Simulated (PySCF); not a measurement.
Compound: 1,3-dimethyl-2-imidazolidione, C₅H₁₀N₂O.
Geometry (PBE0-D3(BJ)/def2-TZVP, Å), atoms numbered from 1 in this order:
```
atom  x, y, z in Å
C1    -2.327   -0.203    0.903
N2    -1.107   -0.043    0.168
C3    -0.675    1.253   -0.291
C4     0.719    0.948   -0.832
N5     1.097   -0.202   -0.051
C6     2.302   -0.930   -0.322
C7    -0.020   -0.849    0.430
O8    -0.043   -1.928    0.981
H9    -3.191   -0.016    0.262
H10   -2.377    0.479    1.763
H11   -2.367   -1.229    1.267
H12   -1.342    1.657   -1.056
H13   -0.629    1.972    0.541
H14    1.413    1.780   -0.692
H15    0.686    0.704   -1.905
H16    2.376   -1.215   -1.380
H17    3.180   -0.333   -0.062
H18    2.292   -1.834    0.286
```

Level: wB97X-D/pcSseg-2 in PySCF, non-relativistic, on one gas-phase PBE0-D3(BJ)/def2-TZVP geometry that isn't relaxed in the solvent. The solvent is an IEF-PCM continuum (van der Waals radii × 1.2). Only the electrostatic response of the medium enters.

Gas phase at wB97X-D/pcSseg-2: HOMO -8.49 eV, LUMO 2.12 eV, dipole 4.07 D.

**Question.** What does the continuum do to the energy, the frontier levels and the dipole at wB97X-D/pcSseg-2 in chloroform?

**Answer.** 
```
   solvent      ε  E(solvent) − E(gas) (kcal/mol)  polarisation term (kcal/mol)  distortion of the solute (kcal/mol)  HOMO (eV)  LUMO (eV)  dipole (D)
chloroform  4.711                           -5.59                         -6.59                                 1.00      -8.40       2.39        5.17
```

Polarisation term: ½ Σ q·V over the induced surface charges. Distortion: the rise of the solute's own energy as its density leaves the gas-phase optimum.

**Question.** Which radius a makes the point-dipole formula ΔE = −[(ε − 1)/(2ε + 1)]·μ²/a³ give the value in chloroform, with the gas-phase dipole?

**Answer.** μ = 1.600 au and |ΔE| = 0.00891 Eh give a = 2.48 Å; the farthest nucleus lies 3.20 Å from the centroid of the nuclei, so such a sphere wouldn't even hold the nuclei. The formula assumes a rigid point dipole at the centre of a sphere.

**Question.** Give the dipole vector in the frame of the coordinates (D, pointing from negative to positive charge), gas and chloroform.

**Answer.** Gas (0.09, 3.63, -1.84), solvent (0.12, 4.61, -2.34). Its length changes by +27 % and its direction by less than 1°.

The pairwise dispersion term of wB97X-D wasn't added to the energies; at a given geometry it leaves orbitals and properties as they are.

Of two timed runs behind this (wB97X-D/pcSseg-2 NMR shielding; inputs of 18 atoms), the shorter took 63 s of wall time and the longer 66 s, on 2 threads of AMD EPYC 7R13. The hosts were shared, so the times are rough.
